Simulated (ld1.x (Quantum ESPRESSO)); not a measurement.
## Configuration tests for Ge (PAW)

```json
{"Element": "Ge", "Generator": "ld1.x (Quantum ESPRESSO) 7.5", "Type": "PAW", "Functional": "PW91", "Relativity": "scalar-relativistic", "Frozen core": "[Ar]", "Valence charge": "14", "Reference configuration": "3d10 4s2 4p1 (charge +1)", "Partial waves": "4s (bound): rcut 1.50, rcutus 2.05 bohr; 4s channel at -1.05 Ry: rcut 1.50, rcutus 2.05 bohr; 4p (bound): rcut 1.60, rcutus 1.90 bohr; 4p channel at 0.6 Ry: rcut 1.60, rcutus 1.90 bohr; 3d (bound): rcut 0.95, rcutus 1.20 bohr; 3d channel at -1.8 Ry: rcut 0.95, rcutus 1.20 bohr", "Local potential": "all-electron potential smoothed inside 1.95 bohr (lloc = -2)", "Core correction": "Bessel-smoothed model core inside 0.90 bohr", "Augmentation charge": "PSQ, inside the norm-conserving radii"}
```

Energies are relative to the spin-unpolarised reference configuration 3d10 4s2 4p1; without spin polarisation the order of configurations can differ from experiment. The frozen-core shift is the all-electron ΔE with the core orbitals held at their reference shape minus the fully relaxed ΔE.

```json
{"valence configuration": "3d10 4s2 4p2", "charge": "0", "ΔE all-electron (eV)": "-7.502", "error AE − PS (meV)": "+1.0", "frozen-core shift (meV)": "-0.7"}
{"valence configuration": "3d10 4s2 4p0", "charge": "+2", "ΔE all-electron (eV)": "15.524", "error AE − PS (meV)": "-2.4", "frozen-core shift (meV)": "+1.9"}
{"valence configuration": "3d10 4s1 4p0", "charge": "+3", "ΔE all-electron (eV)": "50.425", "error AE − PS (meV)": "-10", "frozen-core shift (meV)": "+9.3"}
{"valence configuration": "3d10 4s1 4p3", "charge": "0", "ΔE all-electron (eV)": "0.498", "error AE − PS (meV)": "+0.1", "frozen-core shift (meV)": "-0.1"}
{"valence configuration": "3d9 4s2 4p2", "charge": "+1", "ΔE all-electron (eV)": "31.278", "error AE − PS (meV)": "-300", "frozen-core shift (meV)": "+279"}
{"valence configuration": "3d9 4s2 4p3", "charge": "0", "ΔE all-electron (eV)": "22.163", "error AE − PS (meV)": "-294", "frozen-core shift (meV)": "+272"}
{"valence configuration": "3d10 4s2 4p2.3", "charge": "-0.3", "ΔE all-electron (eV)": "-8.398", "error AE − PS (meV)": "+1.2", "frozen-core shift (meV)": "-0.8"}
```

Levels in the configuration 3d10 4s2 4p2.3:

```
level  all-electron (eV)  pseudo (eV)
   3d            -27.167      -27.168
   4s             -9.719       -9.719
   4p             -2.065       -2.066
```

A variational frozen-core shift is positive and of second order in the change. This column holds negative values, so the frozen-core run of ld1.x carries numerical noise or an error of first order here, and the column gives no more than the rough size of the effect.

The calculation behind this needed 5.5 s (wall time) on one thread (processor not recorded).
